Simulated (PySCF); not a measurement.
C2H4BFO2, SMILES O[C@@H]1COB1F. Atoms are numbered in the order given.

```xyz
10

O      1.6486    -1.1612    -0.0507
C      0.3750    -0.7547     0.3435
C     -0.8308    -0.9736    -0.6038
O     -1.3029     0.3973    -0.4834
B     -0.2100     0.7258     0.2507
F      0.1087     1.9393     0.6483
H      2.0137    -0.5168    -0.6635
H      0.1685    -1.2109     1.3266
H     -0.5319    -1.1945    -1.6403
H     -1.6099    -1.6790    -0.2767
```
Charge 0, spin multiplicity 1.

Geometry: PBE0-D3(BJ)/def2-SVP. The structure was generated by enumeration; whether it is a known compound was not checked. Other conformers were not sampled.

Computed with KT2/pcSseg-1 (PySCF).

GIAO shieldings, no solvent; atoms listed in one row are averaged. δ = σ(ref) − σ: ¹⁷O against H2O (σ = 330.4 ppm); ¹³C against TMS (σ = 185.1 ppm); ¹¹B against BF3 (σ = 89.8 ppm); ¹⁹F against CFCl3 (σ = 127.1 ppm); ¹H against TMS (σ = 31.47 ppm), references at their B3LYP-D3(BJ)/def2-TZVP geometries, non-relativistic.

Computed chemical shifts:
```
nucleus  atoms  count  δ (ppm)
-------  -----  -----  -------
¹⁷O         O4      1    199.9
¹⁷O         O1      1     36.7
¹³C         C3      1     77.9
¹³C         C2      1     69.7
¹¹B         B5      1     14.5
¹⁹F         F6      1   -113.9
¹H         H10      1     4.71
¹H          H8      1     4.65
¹H          H9      1     4.22
¹H          H7      1     0.77
```
